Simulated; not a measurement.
Reactions of CH4AlNO, SMILES `N=C[O][AlH2]`.

Calculated with an electronic-structure code (gas phase, PBE0-D4/def2-TZVP geometries, no zero-point term in ΔE). CCSD(T)/CBS is the MP2 limit (def2-TZVPP, def2-QZVPP) plus CCSD(T) − MP2 in def2-TZVPP, frozen cores. This one scheme is used for every species. DFT in def2-TZVPP. One conformer a species, not always the lowest. Close contacts that the SMILES don't draw, and that count in the energies: Al···F 2.08 Å in `C=C(F)[SiH2][O][AlH2]`.

```
                                                           reaction  CCSD(T)/CBS(def2) (eV)
      `N=C[O][AlH2]` + `CB[SiH2]C` → `C[SiH2][B](C)[AlH2]` + `N=CO`                       ?
  `N=C[O][AlH2]` + `C[Si](O)(F)F` → `C[Si](F)(F)[O][AlH2]` + `N=CO`                   -0.46
      `N=C[O][AlH2]` + `C=C[SiH2]S` → `C=C[SiH2][S][AlH2]` + `N=CO`                   -0.07
                     `N=C[O][AlH2]` + `BN` → `N=CBN` + `[OH][AlH2]`                   -0.28
                   `N=C[O][AlH2]` + `OCF` → `N=COCF` + `[OH][AlH2]`                    0.10
`N=C[O][AlH2]` + `C=C(F)[SiH2]O` → `C=C(F)[SiH2][O][AlH2]` + `N=CO`                       ?
```

Task: Fill in the missing values. (Estimate.)

Result: The calculation gave: `N=C[O][AlH2]` + `CB[SiH2]C` → `C[SiH2][B](C)[AlH2]` + `N=CO`: +1.53 eV; `N=C[O][AlH2]` + `C=C(F)[SiH2]O` → `C=C(F)[SiH2][O][AlH2]` + `N=CO`: -0.67 eV.

Largest T1 diagnostic: 0.015, for `N=C[O][AlH2]`.

Wall-clock times of runs on species here (5 to 15 atoms): PBE0-D4/def2-TZVPP single point (15 runs), 0.65 to 4.7 s each; CCSD(T)/def2-TZVPP single point (15 runs), 2.1 s to 18 min each. They ran on 2 to 4 threads of various AMD EPYC and Arm Neoverse processors (where recorded). Some hosts were shared, and the program was a development build.
